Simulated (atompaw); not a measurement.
Plane-wave convergence, PAW (atompaw) potential for Pa (Z = 91)

- Element: Pa (Z = 91)
- Generator: atompaw 4.2.0.5
- Type: PAW
- Functional: PBE
- Relativity: scalar-relativistic
- Frozen core: [Rn]
- Valence charge: 5
- Reference configuration: 5f1 6d2 7s2 7p0
- Partial waves: 7s (bound): rc 3.00 bohr; 7s channel at 1.6 Ry: rc 3.00 bohr; 7p (bound, empty): rc 3.00 bohr; 7p channel at 2.6 Ry: rc 3.00 bohr; 6d (bound): rc 3.00 bohr; 6d channel at 0.2 Ry: rc 3.00 bohr; 5f (bound): rc 1.60 bohr; 5f channel at 3.7 Ry: rc 3.00 bohr
- Local potential: troulliermartins scheme with l = 4 at 0 Ry, radius 2.60 bohr
- Core correction: smooth core density matched at 1.95 bohr
- Augmentation charge: sinc compensation charge, radius 2.50 bohr; PAW radius 3.00 bohr; waves and projectors: custom polynom vanderbiltortho

The pseudo-atom Hamiltonian at the reference potential is diagonalised in spherical Bessel functions j_l(qr) that vanish at 20 bohr, with q² up to the cutoff. All-electron valence levels (Ry): 7s -0.3312, 7p -0.0907, 6d -0.2288, 5f -0.3769.

Question: How do the lowest levels (Ry) of each channel move with the cutoff, and are there ghosts?

Answer:

```
cutoff (Ry)     s #1     s #2     p #1     p #2     d #1     f #1    f #2  Σ f·Δε (mRy)
          8  -4.5616  -0.3309  -1.8290  -0.0904  -0.2274   0.0959  0.2023         476.2
         12  -4.5737  -0.3311  -1.8574  -0.0905  -0.2286   0.0959  0.2023         473.4
         15  -4.5740  -0.3311  -1.8595  -0.0906  -0.2287   0.0959  0.2022         473.2
         21  -4.5742  -0.3311  -1.8607  -0.0906  -0.2288   0.0958  0.2009         472.8
         30  -4.5742  -0.3311  -1.8612  -0.0906  -0.2288  -0.2507  0.0964         126.3
         40  -4.5742  -0.3311  -1.8612  -0.0906  -0.2288  -0.3647  0.0963          12.3
         45  -4.5742  -0.3312  -1.8612  -0.0906  -0.2288  -0.3729  0.0963           4.0
         55  -4.5742  -0.3312  -1.8612  -0.0906  -0.2288  -0.3734  0.0963           3.5
         70  -4.5742  -0.3312  -1.8612  -0.0906  -0.2288  -0.3757  0.0963           1.2
         80  -4.5742  -0.3312  -1.8612  -0.0906  -0.2288  -0.3766  0.0963           0.3
        100  -4.5742  -0.3312  -1.8612  -0.0906  -0.2288  -0.3767  0.0963           0.2
        400  -4.5742  -0.3312  -1.8612  -0.0906  -0.2288  -0.3769  0.0963           0.0
```

Result: ghost states, extra bound levels that the all-electron valence spectrum of the same l lacks: s at -62.2 eV, p at -25.3 eV (a true bound ghost makes a file unfit for plane-wave use); 10 mRy is reached at 45 Ry and 1 mRy at 80 Ry.

Time and hardware: the atompaw run behind this took 22 s of wall time on one thread (processor not recorded).
